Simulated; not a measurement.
Values are calculated unless marked as measured or tabulated.
Species: Pu78+. Configuration: [Ne] 3s2 3p4.

Level of theory: Dirac Kohn-Sham, PBE, spin-unpolarised, spherical densities, point nucleus; open shells are shared between the two j in proportion to 2j + 1 (a radial shooting solver on a logarithmic mesh with Libxc functionals).

Energy parts (eV):
part                       energy
total                  -591295.24
kinetic                 776137.50
electron-nucleus      -1409729.35
Hartree                  48694.04
exchange-correlation     -6397.43

Orbitals (lengths in bohr, moments of r in powers of bohr; r(90%) holds 90 % of the orbital's charge):
orbital,occ.,eigenvalue (eV),<r>,<1/r>,r(90%)
1s1/2,2,-129387.7,0.01320,128.1,0.0245
2s1/2,2,-30001.94,0.05412,32.83,0.0857
2p1/2,2,-29271.31,0.04370,32.62,0.0741
2p3/2,4,-24922.52,0.05391,23.61,0.0874
3s1/2,2,-11945.21,0.1337,12.78,0.196
3p1/2,1.33333,-11675.61,0.1245,12.65,0.188
3p3/2,2.66667,-10501.73,0.1400,10.17,0.208
3d3/2,0,-10176.40,0.1188,10.02,0.182
3d5/2,0,-9923.132,0.1235,9.531,0.187
4s1/2,0,-6302.989,0.2526,6.569,0.358

The highest occupied level is 3p3/2 at -10501.7 eV. The density falls to 0.001 e/bohr^3 at r = 0.44 bohr. Summed over all electrons, <r^2> = 0.1525 bohr^2, which gives a Langevin (diamagnetic) susceptibility term of -0.121 x 10^-6 cm^3/mol.

The calculation behind this needed 0.1 s on one thread (processor not recorded).
